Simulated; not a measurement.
Input (wB97X/def2-TZVPD):

Input:
```yaml
crystal:
  periodic: [false, false, false]
  atoms:
    - {symbol: Sn, position_ang: [-0.00150192, -0.01055833, 1.00959853]}
    - {symbol: Br, position_ang: [1.07054344, 1.79064646, -0.70090320]}
    - {symbol: Br, position_ang: [-1.06839784, -1.77556313, -0.74138041]}
basis:
  gaussian:
    orbitals: def2-TZVPD
hamiltonian:
  xc: {name: wB97X}
total_charge: -1
magnetization: {spin_polarized: true, initial_magnetization: 1}
```

End of the output:

```
integrals: 0.19 GiB planned
1229 factors; integrals over basis functions are off by at most 8.8e-4 eV
integrals: 0.29 GiB planned
272 factors; integrals over basis functions are off by at most 4.6e-5 eV
mean field: 2.22 GiB planned
mean field evaluation 1: about -145931.0766 eV, gradient 1.4e1 eV
mean field evaluation 2: about -145931.4850 eV, gradient 1.0e1 eV
mean field evaluation 4: about -145931.7563 eV, gradient 8.6e-1 eV
mean field evaluation 8: about -145931.7856 eV, gradient 1.4e-1 eV
mean field evaluation 16: about -145931.7862 eV, gradient 3.8e-4 eV
mean field -145931.78619602 eV, -5362.8942265862 hartree, gradient 6.3e-5 eV, S^2 0.753289; 0 other end points of the search recorded, 0 dependent functions left out
reference -145931.78615505 eV, -5362.8942250808 hartree; 47, 46 occupied and 123, 124 virtual orbitals, 1229 factors
Total energy: -145931.78615505 eV, -5362.8942250808 hartree
```
